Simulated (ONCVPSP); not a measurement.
Scattering properties, ONCV potential for caesium (Cs)

| Property | Result |
| --- | --- |
| Element | caesium |
| Generator | ONCVPSP 4.0.1 |
| Type | optimised norm-conserving Vanderbilt (ONCV) |
| Functional | PBE |
| Relativity | scalar-relativistic |
| Frozen core | [Kr] 4d10 |
| Valence charge | 9 |
| Reference configuration | 5s2 5p6 6s1 |
| Partial waves | 5s+6s: rc 3.10 bohr, ncon 3, nbas 7, qcut 3.4 1/bohr, 2 projectors; 5p: rc 1.90 bohr, ncon 4, nbas 7, qcut 5.2 1/bohr, 2 projectors, debl 3.6 Ha; d scattering state at 0.12 Ha: rc 3.40 bohr, ncon 4, nbas 9, qcut 2.7 1/bohr, 1 projector |
| Local potential | polynomial inside 1.85 bohr (lpopt 4, dvloc0 4 Ha) |
| Core correction | none |

In the d channel the program set the typed energies aside and used 0.050 Ha.

The phase is arctan(r·R′/R) of the radial function R(r), unwrapped; energies in Ha, scanned from -2 to 5 Ha. A pole is an energy at which the radial function vanishes at the test radius. The pseudo phase is shifted by a multiple of π to meet the all-electron one at the reference energy, and phase errors are pseudo minus all-electron; the curves can meet again beyond the range given. Levels narrower than the energy grid can be missing from the lists of poles.

```json
{"channel": "s", "radius (bohr)": "3.14", "reference energy (Ha)": "-0.08", "poles, all-electron": "-0.91, 1.61", "poles, pseudo": "-0.91, 1.32, 3.06", "unbroken range about the reference energy with phases within 0.05 rad": "below 1.3", "phase error 1 Ha above the reference energy (rad)": "-0.024"}
{"channel": "p", "radius (bohr)": "1.93", "reference energy (Ha)": "-0.50", "poles, all-electron": "1.53", "poles, pseudo": "1.52", "unbroken range about the reference energy with phases within 0.05 rad": "below 4.6", "phase error 1 Ha above the reference energy (rad)": "-0.001"}
{"channel": "d", "radius (bohr)": "3.46", "reference energy (Ha)": "0.05", "poles, all-electron": "0.40, 2.47", "poles, pseudo": "0.41, 2.60", "unbroken range about the reference energy with phases within 0.05 rad": "below 0.9", "phase error 1 Ha above the reference energy (rad)": "+0.137"}
```

Phases in the d channel:

```tsv
E (Ha)	all-electron	pseudo
-1.98	1.399	1.399
-1.80	1.388	1.388
-1.62	1.376	1.376
-1.44	1.361	1.361
-1.26	1.342	1.342
-1.08	1.317	1.318
-0.90	1.283	1.284
-0.72	1.233	1.234
-0.54	1.147	1.149
-0.36	0.968	0.970
-0.18	0.408	0.411
0.00	-0.856	-0.855
0.18	-1.357	-1.356
0.36	-1.541	-1.539
0.54	-1.658	-1.653
0.72	-1.776	-1.763
0.90	-1.968	-1.928
1.08	-2.509	-2.330
1.26	-3.797	-3.500
1.44	-4.314	-4.216
1.62	-4.484	-4.437
1.80	-4.569	-4.538
1.98	-4.622	-4.598
2.16	-4.661	-4.640
2.34	-4.692	-4.673
2.52	-4.720	-4.701
2.70	-4.747	-4.728
2.88	-4.777	-4.755
3.06	-4.813	-4.786
3.24	-4.863	-4.828
3.42	-4.946	-4.893
3.60	-5.134	-5.028
3.78	-5.857	-5.517
3.96	-7.189	-7.086
4.14	-7.539	-7.542
4.32	-7.658	-7.670
4.50	-7.719	-7.731
4.68	-7.756	-7.768
4.86	-7.783	-7.794
```

Cost: the ONCVPSP run behind this needed 2.9 s of wall time on one thread (processor not recorded).
